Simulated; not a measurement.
A set of 12 reactions (ligand exchange), with CCSD(T)/CBS values in kJ/mol:

```tsv
reaction	ΔE
`[CH3][In]([NH2])[OH]` + HBr → `[NH2][In]([OH])[Br]` + CH₄	-154.7
`CO[SiH](S)Cl` + `[OH][GaH2]` → `S[SiH](Cl)[O][GaH2]` + CH₃OH	-23.8
`C[SiH]1CCO1` + HBr → `Br[SiH]1CCO1` + CH₄	-110.1
`C[O][Ga]([CH3])[SH]` + `O[SiH3]` → `C[O][Ga]([SH])[O][SiH3]` + CH₄	-76.7
`CCB(O)O[SiH3]` + CH₃OH → `COB(O)O[SiH3]` + `CC`	-114.3
`[CH3][In]([NH2])[OH]` + `CNC` → `C[N](C)[In]([NH2])[OH]` + CH₄	-18.7
`[CH3][Al]([F])[F]` + H–F → `[F][Al]([F])[F]` + CH₄	-167.7
`CC(C)(C)[NH][Sn]([CH3])([CH3])[Cl]` + HCl → `[CH3][Sn]([CH3])([Cl])[Cl]` + `CC(C)(C)N`	-86.9
`FB(Br)Br` + NH₃ → `NB(Br)Br` + H–F	-1.2
`CC(=O)O[Si](Cl)(OC(C)=O)OC(C)=O` + H–F → `CC(=O)O[Si](F)(OC(C)=O)OC(C)=O` + HCl	-50.8
`BC[SiH](N)Cl` + `N[SiH2]N` → `N[SiH2]N[SiH](N)Cl` + `BC`	-61.9
`B[Si]1(O)CN1` + H₂Se → `B[SeH]` + `O[SiH]1CN1`	-122.1
```

Gas-phase electronic energies from the program, PBE0-D4/def2-TZVP geometries. CCSD(T)/CBS adds triple-zeta CCSD(T) − MP2 to the extrapolated MP2 energy (def2 sets, frozen cores). This one scheme is used for every species. DFT in def2-TZVPP. B3LYP here is the variant with VWN-RPA as its local correlation; programs differ in this. def2 core potentials past Kr. For Br, Ga, In, Se, Sn outer-core shells are correlated without core-valence functions, which leaves a few kJ/mol of doubt a bond. Scalar relativity is left out up to krypton. Each species was taken in one conformer, which may not be the lowest.

Problem. Give the mean, mean absolute and largest difference (level minus CCSD(T)/CBS, kJ/mol) for: PBE-D4, r2SCAN-D4, PBE0-D4, ωB97X-V, ωB97M-V, PBE, r2SCAN, PBE0, B3LYP, HF/def2-TZVPP, MP2/def2-TZVPP, CCSD(T)/def2-TZVPP, HF/CBS(def2), CCSD/CBS(def2). (Best estimate.)

Solution. Computed: 
| level | mean | mean absolute | largest |
| --- | --- | --- | --- |
| PBE-D4 | 4.8 | 6.1 | 12.6 |
| r2SCAN-D4 | -1.2 | 4.7 | -12.6 |
| PBE0-D4 | 2.1 | 4.6 | -11.0 |
| ωB97X-V | 0.4 | 3.6 | -8.5 |
| ωB97M-V | 1.0 | 3.1 | 8.1 |
| PBE | 4.4 | 7.7 | -20.2 |
| r2SCAN | -1.5 | 5.6 | -17.6 |
| PBE0 | 1.6 | 6.2 | -23.0 |
| B3LYP | -1.8 | 7.7 | -27.7 |
| HF/def2-TZVPP | -11.2 | 16.1 | -40.5 |
| MP2/def2-TZVPP | -1.1 | 2.8 | -7.3 |
| CCSD(T)/def2-TZVPP | 0.3 | 2.9 | -5.7 |
| HF/CBS(def2) | -11.6 | 16.7 | -41.4 |
| CCSD/CBS(def2) | -1.0 | 2.0 | -5.8 |

The largest T1 diagnostic in the set is 0.015, for `[OH][GaH2]` (customary mark 0.02).

CCSD(T)/CBS is a level of theory with its own doubt, and the functionals carry their triple-zeta basis error, so these figures describe this set and don't rank the functionals.

Wall-clock times of runs on species here (2 to 25 atoms): PBE-D4/def2-TZVPP single point (38 runs), 0.2 to 23 s each on 2 to 11 threads, plus one NVIDIA H100 GPU for 10 of the runs; B97M-V/def2-TZVPP single point (31 runs), 0.45 to 16 s each on 2 to 11 threads, plus one NVIDIA H100 GPU for 6 of the runs; wB97M-V/def2-TZVPP single point (38 runs), 0.55 to 44 s each on 2 to 11 threads, plus one NVIDIA H100 GPU for 10 of the runs; PBE0-D4/def2-TZVP vibrational analysis (27 runs), 1.2 s to 5.1 min each on 2 to 4 threads, plus one NVIDIA H100 GPU for 5 of the runs. They ran on various AMD EPYC, Arm Neoverse and Intel Xeon processors (where recorded). Some hosts and some GPUs were shared with other jobs. The program was a development build.
